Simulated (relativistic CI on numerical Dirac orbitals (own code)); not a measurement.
## Electric-dipole transitions in Ra¹¹⁺

Computed by Dirac-Coulomb-Breit CI, KLI orbitals optimised for each configuration, model QED, unscaled Slater integrals (own radial code, finite nucleus).

Configuration list (outside the closed core [Kr] 4d10 4f14): 5s²5p⁶5d⁹, 5s²5p⁶5d⁸6s, 5s²5p⁶5d⁸5f, 5s²5p⁵5d¹⁰, 5s²5p⁶5d⁸6p, 5s²5p⁶5d⁸5g, 5s²5p⁶5d⁷6s6p, 5s²5p⁶5d⁷5f6s, 5s5p⁶5d¹⁰, 5s²5p⁵5d⁹5f, 5s²5p⁶5d⁸6d, 5s²5p⁶5d⁸7s, 5s²5p⁶5d⁸7p, 5s²5p⁶5d⁸6f, 5s²5p⁶5d⁷6s², 5s²5p⁶5d⁶5f6s², 5s²5p⁶5d⁶6s²6p, 5s²5p⁶5d⁶5g6s². Double excitations out of closed p, d and f shells are left out; levels of such configurations are missing from the list, as are those of other unlisted configurations, and high levels can miss mixing partners.

| λ vac (nm) | Lower | Upper | A (s⁻¹) | E lower (cm⁻¹) | E upper (cm⁻¹) |
| --- | --- | --- | --- | --- | --- |
| 10.692 | 5s²5p⁶5d⁹ ²D5/2 [1] | 5s²5p⁶5d⁸5f ²D°3/2 [177] | 2.30e+11 | 0 | 935244 |
| 10.932 | 5s²5p⁶5d⁹ ²D5/2 [1] | 5s²5p⁶5d⁸5f ²P°3/2 [162] | 2.18e+12 | 0 | 914707 |
| 11.166 | 5s²5p⁶5d⁹ ²D5/2 [1] | 5s²5p⁶5d⁸5f ²F°7/2 [150] | 2.39e+12 | 0 | 895609 |
| 11.181 | 5s²5p⁶5d⁹ ²D3/2 [2] | 5s²5p⁶5d⁸5f ²F°5/2 [180] | 2.37e+12 | 48057 | 942433 |
| 11.247 | 5s²5p⁶5d⁹ ²D5/2 [1] | 5s²5p⁶5d⁸5f ²D°5/2 [147] | 2.33e+12 | 0 | 889164 |
| 11.272 | 5s²5p⁶5d⁹ ²D3/2 [2] | 5s²5p⁶5d⁸5f ²D°3/2 [177] | 2.12e+12 | 48057 | 935244 |
| 11.539 | 5s²5p⁶5d⁹ ²D3/2 [2] | 5s²5p⁶5d⁸5f ²P°3/2 [162] | 2.10e+11 | 48057 | 914707 |
| 12.531 | 5s²5p⁶5d⁹ ²D3/2 [2] | 5s²5p⁶5d⁸5f ²P°1/2 [139] | 7.97e+11 | 48057 | 846078 |
| 14.806 | 5s²5p⁶5d⁹ ²D5/2 [1] | 5s²5p⁶5d⁸6p ²D°3/2 [39] | 5.50e+10 | 0 | 675415 |
| 14.811 | 5s²5p⁶5d⁹ ²D3/2 [2] | 5s²5p⁶5d⁸6p ²F°5/2 [76] | 4.65e+10 | 48057 | 723246 |
| 15.081 | 5s²5p⁶5d⁹ ²D5/2 [1] | 5s²5p⁶5d⁸6p ²D°5/2 [35] | 5.37e+10 | 0 | 663095 |
| 15.136 | 5s²5p⁶5d⁹ ²D5/2 [1] | 5s²5p⁶5d⁸6p ²F°7/2 [34] | 4.32e+10 | 0 | 660680 |
| 15.544 | 5s²5p⁶5d⁹ ²D5/2 [1] | 5s²5p⁶5d⁸6p ²F°7/2 [31] | 2.68e+10 | 0 | 643328 |
| 31.284 | 5s²5p⁶5d⁸6p ⁴D°7/2 [19] | 5s²5p⁶5d⁸6d ⁴G9/2 [146] | 1.92e+10 | 569325 | 888980 |
| 31.497 | 5s²5p⁶5d⁸6p ⁴G°7/2 [24] | 5s²5p⁶5d⁸6d ⁴G7/2 [175] | 2.55e+10 | 615357 | 932852 |
| 31.498 | 5s²5p⁶5d⁸6p ²F°5/2 [22] | 5s²5p⁶5d⁷6s² ⁴F7/2 [155] | 2.21e+10 | 584883 | 902360 |
| 31.605 | 5s²5p⁶5d⁸6p ²G°9/2 [20] | 5s²5p⁶5d⁸6d ⁴G9/2 [146] | 2.71e+10 | 572578 | 888980 |
| 31.657 | 5s²5p⁶5d⁸6p ⁴G°7/2 [24] | 5s²5p⁶5d⁸6d ⁴H9/2 [172] | 4.67e+10 | 615357 | 931238 |
| 31.759 | 5s²5p⁶5d⁸6p ⁴D°7/2 [19] | 5s²5p⁶5d⁸6d ⁴D7/2 [144] | 3.19e+10 | 569325 | 884201 |
| 31.762 | 5s²5p⁶5d⁸6p ²D°5/2 [28] | 5s²5p⁶5d⁸6d ²F7/2 [186] | 3.80e+10 | 631274 | 946111 |
| 31.916 | 5s²5p⁶5d⁸6p ²G°9/2 [20] | 5s²5p⁶5d⁸6d ²H11/2 [145] | 4.82e+10 | 572578 | 885905 |
| 31.920 | 5s²5p⁶5d⁸6p ²H°9/2 [29] | 5s²5p⁶5d⁸6d ²I11/2 [192] | 4.89e+10 | 638932 | 952214 |
| 32.017 | 5s²5p⁶5d⁸6p ⁴D°7/2 [19] | 5s²5p⁶5d⁸6d ⁴P5/2 [142] | 4.63e+10 | 569325 | 881656 |
| 40.771 | 5s²5p⁶5d⁸6p ⁴G°9/2 [55] | 5s²5p⁶5d⁸6d ⁴H11/2 [183] | 2.23e+10 | 699756 | 945028 |
| 40.772 | 5s²5p⁶5d⁸6p ⁴G°11/2 [32] | 5s²5p⁶5d⁸6d ⁴H13/2 [152] | 3.33e+10 | 652727 | 897992 |
| 40.908 | 5s²5p⁶5d⁸6p ²F°7/2 [34] | 5s²5p⁶5d⁸6d ⁴F9/2 [158] | 1.63e+10 | 660680 | 905132 |
| 40.963 | 5s²5p⁶5d⁸6p ⁴D°7/2 [67] | 5s²5p⁶5d⁸6d ⁴F9/2 [198] | 2.43e+10 | 715814 | 959937 |
| 40.997 | 5s²5p⁶5d⁸6p ²F°7/2 [38] | 5s²5p⁶5d⁸6d ²G9/2 [163] | 1.86e+10 | 674240 | 918160 |
| 41.051 | 5s²5p⁶5d⁸6p ⁴F°7/2 [58] | 5s²5p⁶5d⁸6d ⁴G9/2 [188] | 2.22e+10 | 704038 | 947636 |
| 41.269 | 5s²5p⁶5d⁸6s ⁴F9/2 [3] | 5s²5p⁶5d⁸6p ⁴F°9/2 [33] | 9.20e+09 | 417275 | 659590 |
| 41.326 | 5s²5p⁶5d⁸6p ⁴F°9/2 [33] | 5s²5p⁶5d⁸6d ⁴G11/2 [154] | 2.27e+10 | 659590 | 901569 |
| 41.731 | 5s²5p⁶5d⁸6s ²D5/2 [5] | 5s²5p⁶5d⁸6p ²F°7/2 [38] | 1.05e+10 | 434609 | 674240 |
| 41.763 | 5s²5p⁶5d⁸6s ²G7/2 [14] | 5s²5p⁶5d⁸6p ²G°7/2 [84] | 1.10e+10 | 493111 | 732557 |
| 42.110 | 5s²5p⁶5d⁸6s ⁴F7/2 [8] | 5s²5p⁶5d⁸6p ⁴F°7/2 [58] | 8.06e+09 | 466566 | 704038 |
| 42.471 | 5s²5p⁶5d⁸6s ⁴F9/2 [3] | 5s²5p⁶5d⁸6p ⁴G°11/2 [32] | 1.41e+10 | 417275 | 652727 |
| 42.522 | 5s²5p⁶5d⁸6s ²F7/2 [4] | 5s²5p⁶5d⁸6p ²D°5/2 [35] | 1.33e+10 | 427923 | 663095 |
| 42.533 | 5s²5p⁶5d⁸6s ⁴F5/2 [9] | 5s²5p⁶5d⁸6p ⁴D°5/2 [57] | 8.73e+09 | 466634 | 701748 |
| 42.661 | 5s²5p⁶5d⁸6s ⁴P5/2 [11] | 5s²5p⁶5d⁸6p ⁴D°7/2 [67] | 1.16e+10 | 481408 | 715814 |
| 42.675 | 5s²5p⁶5d⁸6s ²F5/2 [17] | 5s²5p⁶5d⁸6p ²F°7/2 [111] | 1.23e+10 | 525479 | 759805 |
| 42.884 | 5s²5p⁶5d⁸6s ⁴F7/2 [8] | 5s²5p⁶5d⁸6p ⁴G°9/2 [55] | 9.47e+09 | 466566 | 699756 |
| 42.963 | 5s²5p⁶5d⁸6s ²F7/2 [4] | 5s²5p⁶5d⁸6p ²F°7/2 [34] | 8.42e+09 | 427923 | 660680 |
| 43.165 | 5s²5p⁶5d⁸6s ²G9/2 [13] | 5s²5p⁶5d⁸6p ²H°11/2 [75] | 4.85e+09 | 491460 | 723129 |
| 43.165 | 5s²5p⁶5d⁸6s ²F7/2 [4] | 5s²5p⁶5d⁸6p ⁴F°9/2 [33] | 5.05e+09 | 427923 | 659590 |
| 43.453 | 5s²5p⁶5d⁸6s ²G7/2 [14] | 5s²5p⁶5d⁸6p ²F°5/2 [76] | 1.15e+10 | 493111 | 723246 |
| 43.902 | 5s²5p⁶5d⁸6s ²G9/2 [13] | 5s²5p⁶5d⁸6p ²H°11/2 [71] | 8.09e+09 | 491460 | 719239 |

Terms are leading LS components. Brackets give the number of a level in order of energy, since labels repeat. The list gives strong lines, with weight on those to low levels, without lines whose two gauges differ by over a factor of 2.5, among the lowest 200 of 2108 levels, so that lines to higher ones, which can be the strongest, are missing. Levels whose partners in the same complex of configurations lie outside the list can be far off, and so can their lines. Rates are taken at the computed energies, electric ones in the length gauge.

At this charge transitions that keep the count of f electrons are usually good to a few per cent. Terms inside the open d or f shell come out 10 to 20 % too wide with unscaled integrals. Levels and lines within the n = 5 or 6 shells can be off by up to 10 % or somewhat more, and those that change n by about 2 %, since core polarisation is missing. Levels that differ in their count of f electrons can be misplaced by several ten thousand cm⁻¹, since the correlation energy of f electrons is missing or only estimated; rates across such gaps can be off by orders of magnitude.

LS names give the leading component of a level, which can be under half, so a name can repeat, a term be missing and a line seem to break the LS rules.

The run behind this took 1.8 s on one thread of Intel Xeon 6975P-C (Granite Rapids). The host was shared with other jobs, which can slow a run.
